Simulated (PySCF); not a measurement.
Choosing a molecule for a target property.

Species are written as SMILES; each is one conformer at its optimised geometry, gas phase, non-relativistic unless stated; the electronic structure was computed with PySCF and density fitting.

Dipoles, sizes and rotational constants follow the conformer. The torsions of the flexible species, by atom-mapped SMILES:
- `[CH3:1][CH2:2][CH2:3][PH:4][CH2:5][C:6]#[N:7]`: C1–C2–C3–P4 -60°, C2–C3–P4–C5 -163°, C3–P4–C5–C6 56°
- `[CH3:1][C@@H:2]([F:3])[C@H:4]([CH3:5])[S:6](=[O:7])(=[O:8])[Cl:9]`: C1–C2–C4–C5 -176°, C2–C4–S6–O7 -78°
- `[CH3:1][CH:2]([CH3:3])[C@@H:4]([F:5])[S:6](=[O:7])(=[O:8])[Cl:9]`: C1–C2–C4–F5 -174°, C2–C4–S6–O7 -43°
- `[CH3:1][SiH2:2][Si@@:3]([SiH3:4])([PH2:5])[CH2:6][SiH3:7]`: C1–Si2–Si3–Si4 -43°, Si2–Si3–C6–Si7 -171°, H–P5–Si3–Si2 -51°, H–P5–Si3–Si2 41°
- `[CH3:1][Si:2]([CH3:3])([CH3:4])[c:5]1[cH:6][p:7][cH:8][s:9]1`: C1–Si2–C5–C6 7°
- `[CH3:1][O:2][C@@H:3]1[S:4][C@H:5]1[CH:6]([F:7])[F:8]`: C1–O2–C3–S4 -84°, S4–C5–C6–F7 60°

(1) Wanted: dipole moment below 1.5 D (PBE0/pcSseg-1) and HOMO energy above -9.16 eV (PBE0/pcSseg-1), at GFN2-xTB geometries. Which candidate meets both?
A. `C[SiH2][Si@@]([SiH3])(P)C[SiH3]`
B. `CC(C)[C@@H](F)S(=O)(=O)Cl`
C. `C[C@@H](F)[C@H](C)S(=O)(=O)Cl`
D. `CO[C@@H]1S[C@H]1C(F)F`
E. `C[Si](C)(C)c1cpcs1`
F. `CCCPCC#N`

Results:

(1) A. Computed values:
| species | dipole moment | HOMO energy |
| --- | --- | --- |
| C[SiH2][Si@@]([SiH3])(P)C[SiH3] | 1.38 D | -7.13 eV |
| CO[C@@H]1S[C@H]1C(F)F | 1.57 D | -7.00 eV |
| C[Si](C)(C)c1cpcs1 | 1.90 D | -6.86 eV |
| C[C@@H](F)[C@H](C)S(=O)(=O)Cl | 2.49 D | -9.22 eV |
| CCCPCC#N | 2.95 D | -7.39 eV |
| CC(C)[C@@H](F)S(=O)(=O)Cl | 3.88 D | -9.11 eV |

Run times: 6 timed runs behind this (PBE0/pcSseg-1 NMR shielding; inputs of 14 to 22 atoms) took 38 s to 1.8 min of wall time each (median 50 s), on one thread of various Arm Neoverse and Intel Xeon processors (where recorded). Some hosts were shared with other jobs.
